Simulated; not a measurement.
`FC1=C[SiH]1[GaH2]` + `FCS` → `FC1=C[SiH2]1` + `FC[S][GaH2]` at 400 K and 1 bar (formal exchange of groups at the Si–Ga bond).

Isolated molecules relaxed with PBE0-D4/def2-TZVP; ΔE leaves out vibrations. CCSD(T)/CBS adds triple-zeta CCSD(T) − MP2 to the extrapolated MP2 energy (def2 sets, frozen cores). For Ga outer-core shells are correlated without core-valence functions, which leaves a few kJ/mol of doubt a bond. Scalar relativity is left out up to krypton. One conformer a species, not always the lowest.

| species | CCSD(T)/CBS energy (Eh) | H − E (kJ/mol) | S (J/(mol·K)) |
| --- | --- | --- | --- |
| `FC1=C[SiH]1[GaH2]` | -2391.21861 | 152.8 | 399.7 |
| `FCS` | -537.40796 | 122.9 | 289.8 |
| `FC1=C[SiH2]1` | -466.68690 | 126.7 | 308.0 |
| `FC[S][GaH2]` | -2461.97110 | 148.8 | 367.9 |

H − E and S are ideal-gas, rigid-rotor, harmonic terms from PBE0-D4/def2-TZVP, for one conformer and one mirror image of each species. 1 Eh = 2625.50 kJ/mol, R = 8.31446 J/(mol·K).

Q: By hand: ΔE, ΔH, ΔS and ΔG.

A: ΔE = (-466.68690) + (-2461.97110) − (-2391.21861) − (-537.40796) = -0.03143 Eh = -82.5 kJ/mol. Δ(H − E) = 126.7 + 148.8 − 152.8 − 122.9 = -0.2, so ΔH = -82.7 kJ/mol. ΔS = 308.0 + 367.9 − 399.7 − 289.8 = -13.6 J/(mol·K). ΔG = -82.7 − 400 × (-13.6)/1000 = -77.3 kJ/mol.

Q: By hand: the equilibrium constant, and the temperature at which ΔG would vanish if ΔH and ΔS stayed fixed.

A: log₁₀ K = −ΔG/(RT ln 10) = 10.1. ΔG = 0 at ΔH/ΔS = 6081 K, far beyond where these terms or the molecules hold.

The number of gas molecules stays the same, so ΔS is small and ΔH decides. A doubt of 5 kJ/mol in ΔE shifts log₁₀ K by 0.7 here. Other conformers and mirror images would add mixing entropy, several J/(mol·K) or more a flexible species. Modes under 60 cm⁻¹, often nearly free rotors, make the harmonic entropy too high. These are equilibria of isolated gas molecules and say nothing of rates. Largest T1 diagnostic: 0.015 (customary marks: 0.02 for closed shells, 0.045 for open ones).

Wall-clock times of runs on species here (6 to 9 atoms): PBE0-D4/def2-TZVP relaxation (4 runs), 13 to 79 s each; PBE0-D4/def2-TZVP vibrational analysis (4 runs), 38 s to 2.7 min each. They ran on 2 to 4 threads of Arm Neoverse V1 or Arm Neoverse V2. The hosts were shared, so the times are rough. The program was a development build.
